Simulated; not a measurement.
CH3Cl3STi, SMILES `C[S][Ti]([Cl])([Cl])[Cl]`, 9 atoms. The species carries charge 0 and has multiplicity 1. Correlated methods include outer-core shells of Ti, which these sets cover unevenly. Scalar relativity is left out up to krypton. All runs use 8 threads of an Arm Neoverse V2 on a shared host. Correlated methods freeze the cores.

(1) Give the basis size and wall time and peak host memory of each of these runs. RKS PBE0-D4/def2-TZVP frequencies; RKS PBE0-D4/def2-QZVPP energy; RKS PBE0-D4/def2-SVP energy; RKS r2SCAN-D4/def2-TZVPP energy and forces; direct RPA on PBE orbitals/def2-TZVPP energy; RHF-MP2/def2-QZVPP energy; RKS PBE-D4/def2-TZVPP energy and forces; RKS B3LYP-D4/def2-TZVPP energy and forces; RKS PBE0-D4/def2-TZVP relaxation (6 steps); RKS ωB97M-V/def2-QZVPP energy; RKS CAM-B3LYP-D4/def2-TZVPP energy; RKS ωB97M-V/def2-SVP energy. (An estimate is asked.)

Answers

(1) The program gave: Other jobs shared the machine, so times are rough.

```tsv
level	job	functions	wall time	peak host memory (GiB)
RKS PBE0-D4/def2-SVP	energy	132	1.3 s	0.37
RKS PBE-D4/def2-TZVPP	energy and forces	305	3.3 s	0.64
direct RPA on PBE orbitals/def2-TZVPP	energy	305	5.5 s	0.93
RKS CAM-B3LYP-D4/def2-TZVPP	energy	305	5.5 s	1.6
RKS ωB97M-V/def2-SVP	energy	132	5.5 s	0.57
RKS r2SCAN-D4/def2-TZVPP	energy and forces	305	6.5 s	0.69
RKS B3LYP-D4/def2-TZVPP	energy and forces	305	7 s	1.4
RKS PBE0-D4/def2-QZVPP	energy	520	9.5 s	3.3
RHF-MP2/def2-QZVPP	energy	520	18 s	3.8
RKS ωB97M-V/def2-QZVPP	energy	520	21 s	3.8
RKS PBE0-D4/def2-TZVP	relaxation (6 steps)	242	28 s	1.1
RKS PBE0-D4/def2-TZVP	frequencies	242	2.2 min	1.1
```

B3LYP here is the variant with VWN-RPA as its local correlation; programs differ in this.
